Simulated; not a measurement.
Charge is removed step by step from the 6p (averaged over the sub-levels emptied) level of the berkelium ion Bk+, starting from [Rn] 5f9 7s1. Method: Dirac Kohn-Sham, LDA (Slater exchange, Perdew-Wang correlation), spin-unpolarised, spherical densities, point nucleus; open shells are shared between the two j in proportion to 2j + 1; computed with a radial shooting solver on a logarithmic mesh with Libxc functionals.

removed (e) = 0: E - E(0) (eV) 0.000; eigenvalue (eV) -31.824; E minus straight line (eV) 0.000
removed (e) = 0.25: E - E(0) (eV) 8.291; eigenvalue (eV) -34.516; E minus straight line (eV) -1.040
removed (e) = 0.5: E - E(0) (eV) 17.264; eigenvalue (eV) -37.281; E minus straight line (eV) -1.398
removed (e) = 0.75: E - E(0) (eV) 26.937; eigenvalue (eV) -40.111; E minus straight line (eV) -1.057
removed (e) = 1: E - E(0) (eV) 37.324; eigenvalue (eV) -43.000; E minus straight line (eV) 0.000

Removing the whole electron costs 37.324 eV by Delta-SCF, against 31.824 eV from minus the eigenvalue at the starting occupation. Slater's transition state (half an electron removed) gives 37.281 eV. Integrating minus the eigenvalue over the occupation (Janak's theorem) gives 37.324 eV. The mean slope of the eigenvalue, de/dn, is 11.2 eV per electron.

Run times: 5 timed runs behind this needed 0.21 to 0.22 s of wall time each (median 0.22 s), on one thread (processor not recorded).
